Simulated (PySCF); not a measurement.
BFH5N, neutral, multiplicity 1. Atoms are numbered in the order given.

```xyz
8

B      0.6492    -0.2647     0.0000
H      1.2974    -0.2320     1.0229
H      1.2974    -0.2320    -1.0229
F     -0.3754    -1.2201     0.0000
N     -0.1911     1.1857     0.0000
H     -0.7852     1.2452    -0.8232
H      0.4457     1.9774     0.0000
H     -0.7852     1.2452     0.8232
```
Charge 0, spin multiplicity 1.

Geometry optimised at B3LYP-D3(BJ)/def2-TZVP.

Calculation: PySCF with r2SCAN/def2-TZVPD.

Isolated molecule, no solvent.

Computed frontier levels, gap, dipole moment and polarisability:
* **highest occupied level**: -6.35 eV
* **lowest empty level**: -0.44 eV
* **orbital gap**: 5.91 eV
* **dipole moment**: 5.55 D
* **quadrupole, principal values (traceless, Buckingham form, about the centre of nuclear charge)**: -3.55, -1.02, 4.57 D·Å
* **mean static polarisability**: 31.2 bohr³ (4.62 Å³)
* **polarisability, principal values**: 29.7, 30.5, 33.3 bohr³
